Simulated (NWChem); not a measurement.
|  | SMILES | formula | geometry optimised at |
|---|---|---|---|
| A | [Br][Pb][OH] | PbHOBr, singlet | PBE0/def2-SVP |
| B | [I][Cd][I] | CdI2 | PBE0/def2-SVP |
| C | [OH][PbH] | PbH2O, singlet | PBE0/def2-SVP |
| D | [OH][Pb][F] | PbHOF, singlet | PBE0/def2-SVP |

Task: Rank by lowest singlet excitation energy, lowest first, as NWChem gives it at CAM-B3LYP/def2-SVPD, TDA; def2 core potentials past Kr. Flexible species stand in one conformer each, which need not be the lowest.

Result: C (3.22 eV), A (3.82 eV), B (4.27 eV), D (4.60 eV)
